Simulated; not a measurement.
Cm2+, configuration [Rn] 5f8. Method: Dirac Kohn-Sham, Slater X-alpha with alpha = 0.989, spin-unpolarised, spherical densities, point nucleus; open shells fill j = l - 1/2 first; computed with a radial shooting solver on a logarithmic mesh with Libxc functionals. Some entries of the table are withheld. Estimate them.

| orbital | occ. | eigenvalue (Ry) | <r> (bohr) |
|---|---|---|---|
| 1s1/2 | 2 | -9490.031 | 0.01276 |
| 2s1/2 | 2 | -1808.395 | (1) |
| 2p1/2 | 2 | -1747.963 | 0.04238 |
| 2p3/2 | 4 | -1396.080 | 0.05318 |
| 3s1/2 | 2 | -465.2926 | 0.1373 |
| 3p1/2 | 2 | (2) | 0.1286 |
| 3p3/2 | 4 | (3) | 0.1480 |
| 3d3/2 | 4 | (4) | 0.1271 |
| 3d5/2 | 6 | (5) | 0.1328 |
| 4s1/2 | 2 | -123.0751 | 0.2968 |
| 4p1/2 | 2 | (6) | 0.2942 |
| 4p3/2 | 4 | (7) | 0.3315 |
| 4d3/2 | 4 | -68.08248 | 0.3259 |
| 4d5/2 | 6 | -64.06902 | 0.3368 |
| 4f5/2 | 6 | -37.38057 | 0.3211 |
| 4f7/2 | 8 | -36.28464 | 0.3264 |
| 5s1/2 | 2 | -28.87902 | 0.6086 |
| 5p1/2 | 2 | -23.71642 | 0.6291 |
| 5p3/2 | 4 | -18.18530 | 0.7086 |
| 5d3/2 | 4 | (8) | 0.7808 |
| 5d5/2 | 6 | (9) | 0.8084 |
| 6s1/2 | 2 | -5.23002 | 1.338 |
| 6p1/2 | 2 | -3.70002 | 1.485 |
| 6p3/2 | 4 | -2.80283 | 1.724 |
| 5f5/2 | 6 | -1.67290 | 1.176 |
| 5f7/2 | 2 | -1.56393 | 1.211 |

Answer. 
(1) 2s1/2 <r> (bohr): 0.05269
(2) 3p1/2 eigenvalue (Ry): -437.5164
(3) 3p3/2 eigenvalue (Ry): -355.2708
(4) 3d3/2 eigenvalue (Ry): -311.7757
(5) 3d5/2 eigenvalue (Ry): -295.4529
(6) 4p1/2 eigenvalue (Ry): -110.3022
(7) 4p3/2 eigenvalue (Ry): -88.27215
(8) 5d3/2 eigenvalue (Ry): -10.62069
(9) 5d5/2 eigenvalue (Ry): -9.79052

Cost: the run behind this took 0.3 s of wall time on one thread (processor not recorded).
